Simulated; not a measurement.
Two isomers of CH8AlNSi: A = `N[CH]([AlH2])[SiH3]`, B = `C[NH][AlH][SiH3]`.

Computed with an electronic-structure code on PBE0-D4/def2-TZVP structures; ΔE is electronic, products minus reactants. CCSD(T)/CBS adds triple-zeta CCSD(T) − MP2 to the extrapolated MP2 energy (def2 sets, frozen cores). Functionals use def2-TZVPP. B3LYP here is the variant with VWN-RPA as its local correlation; programs differ in this. Each species was taken in one conformer, which may not be the lowest.

**Question.** Which is lower in electronic energy at CCSD(T)/CBS, and by how much? (An estimate is asked.)

**Answer.** The program gave: B, by 29.9 kcal/mol.

**Question.** Give E(B) − E(A) in kcal/mol with PBE0-D4, PBE-D4, CCSD/def2-TZVPP, r2SCAN-D4, B3LYP, HF/def2-TZVPP, B3LYP-D4. (Estimate.)

**Answer.** Computed: PBE0-D4 -30.7, PBE-D4 -31.1, CCSD/def2-TZVPP -30.8, r2SCAN-D4 -31.1, B3LYP -31.8, HF/def2-TZVPP -31.1, B3LYP-D4 -30.5. None reverses the order clearly.

Largest T1 diagnostic: 0.013.

The D4 term adds +1.3 kcal/mol with B3LYP and +0.6 kcal/mol with PBE0; it sums over pairs of atoms, weighted by their polarisabilities, and B3LYP, whose exchange is more repulsive, gets the larger term.

Wall times of runs on species here (12 atoms): PBE-D4/def2-TZVPP single point (2 runs), 1.9 to 3 s each; PBE0-D4/def2-TZVP vibrational analysis, 2.3 min. They ran on 4 threads of Arm Neoverse V1 or Intel Xeon Platinum 8375C. The hosts were shared, so the times are rough. The program was a development build.
